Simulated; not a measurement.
`[CH3][AlH][O]BN` + `BC` → `B[CH2][AlH][CH3]` + `NBO`  (formal exchange of groups at the Al–O bond)

Calculated with an electronic-structure code (gas phase, PBE0-D4/def2-TZVP geometries, no zero-point term in ΔE). CCSD(T)/CBS is the MP2 limit (def2-TZVPP, def2-QZVPP) plus CCSD(T) − MP2 in def2-TZVPP, frozen cores. This one scheme is used for every species. Functionals use def2-TZVPP. B3LYP here is the variant with VWN-RPA as its local correlation; programs differ in this. One conformer a species, not always the lowest.

| level | ΔE (kJ/mol) |
| --- | --- |
| PBE0-D4 | 96.8 |
| ωB97X-V | 108.4 |
| B3LYP | 114.4 |
| MP2/def2-QZVPP | 107.0 |

Question: What does CCSD(T)/CBS give? (Best estimate.)

Answer: Computed: +106.3 kJ/mol. The listed levels differ from it by -9.5, 2.1, 8.1, 0.7 kJ/mol.

Largest T1 diagnostic among the species: 0.012.

In def2-TZVPP, CCSD(T) changes the Hartree–Fock value by −29.2 kJ/mol (the triples alone add −4.8 kJ/mol) and MP2 changes it by −28.8 kJ/mol. From PBE to PBE0 (25 % exact exchange), in def2-TZVPP and without D4, ΔE moves by +5.1 kJ/mol.

CCSD(T)/CBS has its own doubt, a few kJ/mol and more with outer-core shells, so smaller differences from it don't rank the levels.

Wall times of runs on species here (7 to 12 atoms): PBE0-D4/def2-TZVPP single point (4 runs), 1.3 to 2.9 s each; CCSD(T)/def2-TZVPP single point (4 runs), 7 s to 2.9 min each. They ran on 2 to 4 threads of AMD EPYC 9R45 or Arm Neoverse V1 (where recorded). Some hosts were shared, so the times are rough. The program was a development build.
